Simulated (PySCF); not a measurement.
The vertical singlet excitations below were computed for one of the candidates. The calculation used TDDFT PBE0/def2-SVPD, vertical, gas phase, core orbitals frozen in the response (PySCF 2.14.0, density-fitted response routines). Geometries: PBE0-D3(BJ)/def2-SVP, one conformer each.

| state | E (eV) | f | main configurations (H = HOMO, L = LUMO) |
| --- | --- | --- | --- |
| S1 | 3.98 | 0.0000 | H→L (99%) |
| S2 | 5.44 | 0.138 | H-1→L (83%) |
| S3 | 6.15 | 0.0029 | H-2→L (96%) |
| S4 | 6.74 | 0.0060 | H-3→L (95%) |
| S5 | 6.76 | 0.030 | H→L+1 (87%), H→L+2 (10%) |
| S6 | 7.06 | 0.0003 | H-1→L+1 (36%), H-1→L+2 (32%), H-1→L+3 (26%) |
| S7 | 7.37 | 0.278 | H→L+2 (77%), H→L+3 (10%) |
| S8 | 7.48 | 0.011 | H-1→L+1 (59%), H-1→L+2 (34%) |
| S9 | 7.97 | 0.637 | H→L+3 (70%), H-1→L+6 (8%) |
| S10 | 8.15 | 0.0010 | H→L+6 (80%) |

Triplets computed (Tamm–Dancoff): 3.65, 3.93, 5.40, 5.59 eV.

**Question.** Which candidate is it? All have the formula C4H7B.
A. `CBC#CC`
B. `C=C1C[C@H]1B`
C. `B[C@H]1[C@H]2C[C@@H]12`
D. `B/C=C\C=C`

**Answer.** A. Its S1, at 3.98 eV, is the lowest among the candidates; the nearest of the others has S1 at 4.43 eV. S1 is HOMO→LUMO (99%). Löwdin shares by element: HOMO carbon 76% or more, boron 8% (atoms not listed hold the other 16%); LUMO carbon 45% or more, boron 37% (atoms not listed hold the other 18%). At the same level the other candidates give, for their lowest levels:
- `B[C@@H]1CC1=C`: 5.30 eV (f 0.050); 5.77 eV (f 0.000); 6.09 eV (f 0.041); 6.72 eV (f 0.013); 6.83 eV (f 0.056); T1 4.15 eV; HOMO -7.68, LUMO -1.21 eV
- `B/C=C\C=C`: 4.57 eV (f 0.458); 4.84 eV (f 0.000); 5.22 eV (f 0.002); 6.31 eV (f 0.154); 6.76 eV (f 0.000); T1 2.56 eV; HOMO -7.30, LUMO -2.40 eV
- `B[C@H]1[C@H]2C[C@@H]12`: 4.43 eV (f 0.000); 5.84 eV (f 0.000); 6.68 eV (f 0.024); 6.84 eV (f 0.002); 7.00 eV (f 0.195); T1 3.99 eV; HOMO -7.13, LUMO -1.24 eV

Cost: 4 timed runs behind this (TDDFT PBE0/def2-SVPD; inputs of 12 atoms) took 34 to 94 s of wall time each, on one thread of Arm Neoverse N1 (where recorded). Some hosts were shared with other jobs, which can slow a run.
